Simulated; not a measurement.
Results of a calculation; reference values are marked as such.
Species: Rf0.5+. Configuration: [Rn] 5f14 6d2 7s(up 1, down 0.5) (fractional occupations, a model configuration).

Code: a radial shooting solver on a logarithmic mesh with Libxc functionals. Model: scalar-relativistic Kohn-Sham, BLYP, spin-polarised, spherical densities, finite nucleus; open shells are filled with parallel spins first (spin-orbit coupling, left out, can overturn this in heavy ions); Fermi nuclear charge, rms radius 5.95 fm (estimated from 0.836 A^(1/3) + 0.57 fm).

Energy parts (hartree):
part                       energy
total                 -38462.2417
kinetic                48105.6675
electron-nucleus      -99993.3381
Hartree                14019.3651
exchange-correlation    -593.9361

Orbitals (lengths in bohr, moments of r in powers of bohr; <r^-3> diverges for s and p1/2; r(max) is where P^2 peaks; r(90%) holds 90 % of the orbital's charge):
orbital,occ.,eigenvalue (hartree),r(90%),<r^-3>,<r^4>,r(max)
1s up,1,-5793.901,0.0211,-,9.864e-08,0.006353
1s down,1,-5793.900,0.0211,-,9.864e-08,0.006353
2s up,1,-1138.671,0.0742,-,0.00001262,0.03947
2s down,1,-1138.670,0.0742,-,0.00001262,0.03947
2p up,3,-897.3376,0.0751,81680,0.00001337,0.03521
2p down,3,-897.3367,0.0751,81680,0.00001337,0.03521
3s up,1,-298.4633,0.180,-,0.0004447,0.1129
3s down,1,-298.4631,0.180,-,0.0004447,0.1129
3p up,3,-233.2450,0.194,20820,0.0005947,0.1190
3p down,3,-233.2448,0.194,20820,0.0005947,0.1190
3d up,5,-187.1606,0.183,2028,0.0004696,0.09803
3d down,5,-187.1600,0.183,2028,0.0004696,0.09803
4s up,1,-81.40112,0.374,-,0.008484,0.2503
4s down,1,-81.40030,0.374,-,0.008483,0.2503
4p up,3,-60.21754,0.414,5831,0.01275,0.2739
4p down,3,-60.21676,0.414,5831,0.01275,0.2739
4d up,5,-42.65442,0.437,529.8,0.01556,0.2764
4d down,5,-42.65349,0.437,529.8,0.01556,0.2764
4f up,7,-25.35779,0.436,123.3,0.01512,0.2349
4f down,7,-25.35697,0.436,123.3,0.01512,0.2349
5s up,1,-19.35777,0.739,-,0.1323,0.5050
5s down,1,-19.35591,0.739,-,0.1323,0.5050
5p up,3,-12.47417,0.851,1560,0.2308,0.5694
5p down,3,-12.47264,0.851,1559,0.2308,0.5694
5d up,5,-6.33632,0.997,120.5,0.4315,0.6316
5d down,5,-6.33475,0.997,120.6,0.4309,0.6316
5f up,7,-0.75381,1.49,16.29,2.399,0.7416
5f down,7,-0.74699,1.48,16.40,2.303,0.7412
6s up,1,-2.95028,1.62,-,3.068,1.046
6s down,1,-2.93884,1.62,-,3.029,1.045
6p up,3,-1.35053,2.13,237.2,8.937,1.284
6p down,3,-1.32638,2.11,241.2,8.719,1.280
6d up,2,-0.20242,4.18,6.206,135.7,1.948
6d down,0,-0.16549,4.41,6.088,171.8,1.933
7s up,1,-0.33347,4.58,-,190.2,2.705
7s down,0.5,-0.29718,4.75,-,218.1,2.727

The highest occupied level is 6d up at -5.508 eV. Spin moment in Bohr magnetons: 2.5. Summed over all electrons, <r^2> = 77.82 bohr^2, which gives a Langevin (diamagnetic) susceptibility term of -61.6 x 10^-6 cm^3/mol.

Timing: the calculation behind this needed 0.33 s (wall time) on one thread (processor not recorded).
